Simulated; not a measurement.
`[F][Zn][GaH2]` + PH₃ → `[PH2][GaH2]` + `[F][ZnH]` at 700 K and 1 bar (cleavage of the Ga–Zn bond).

Gas-phase electronic energies from the program, PBE0-D4/def2-TZVP geometries. CCSD(T)/CBS is the MP2 limit (def2-TZVPP, def2-QZVPP) plus CCSD(T) − MP2 in def2-TZVPP, frozen cores. This one scheme is used for every species. For Ga outer-core shells are correlated without core-valence functions, which leaves a few kJ/mol of doubt a bond. Scalar relativity is left out up to krypton.

| species | CCSD(T)/CBS energy (Eh) | H − E (kJ/mol) | S (J/(mol·K)) |
| --- | --- | --- | --- |
| `[F][Zn][GaH2]` | -3803.33937 | 91.2 | 387.1 |
| PH₃ | -342.72256 | 91.5 | 248.3 |
| `[PH2][GaH2]` | -2267.26620 | 129.7 | 362.4 |
| `[F][ZnH]` | -1878.79355 | 52.0 | 275.4 |

H − E and S are ideal-gas, rigid-rotor, harmonic terms from PBE0-D4/def2-TZVP. 1 Eh = 2625.50 kJ/mol, R = 8.31446 J/(mol·K).

**Question.** By hand: ΔE, ΔH, ΔS and ΔG.

**Answer.** ΔE = (-2267.26620) + (-1878.79355) − (-3803.33937) − (-342.72256) = 0.00218 Eh = 5.7 kJ/mol. Δ(H − E) = 129.7 + 52.0 − 91.2 − 91.5 = -1.0, so ΔH = 4.7 kJ/mol. ΔS = 362.4 + 275.4 − 387.1 − 248.3 = 2.4 J/(mol·K). ΔG = 4.7 − 700 × (2.4)/1000 = 3.0 kJ/mol.

**Question.** By hand: the equilibrium constant, and the temperature at which ΔG would vanish if ΔH and ΔS stayed fixed.

**Answer.** log₁₀ K = −ΔG/(RT ln 10) = -0.2. ΔG = 0 at ΔH/ΔS = 1958 K, though so small a ΔH makes that figure unsure.

TΔS isn't small against ΔH here. The sign of ΔG lies within the doubt. A doubt of 5 kJ/mol in ΔE shifts log₁₀ K by 0.4 here. These are equilibria of isolated gas molecules and say nothing of rates. Largest T1 diagnostic: 0.018 (customary marks: 0.02 for closed shells, 0.045 for open ones).

Wall-clock times of runs on species here (3 to 6 atoms): PBE0-D4/def2-TZVPP single point (4 runs), 0.65 to 2.9 s each; PBE0-D4/def2-TZVP relaxation (4 runs), 2.5 to 29 s each; CCSD(T)/def2-QZVPP single point, 10 s; CCSD(T)/def2-TZVPP single point (2 runs), 1 to 26 s each; MP2/def2-QZVPP single point, 15 s; PBE0-D4/def2-TZVP vibrational analysis (4 runs), 8.5 to 67 s each. They ran on 2 threads of various AMD EPYC and Arm Neoverse processors (where recorded). Some hosts were shared, so the times are rough. The program was a development build.
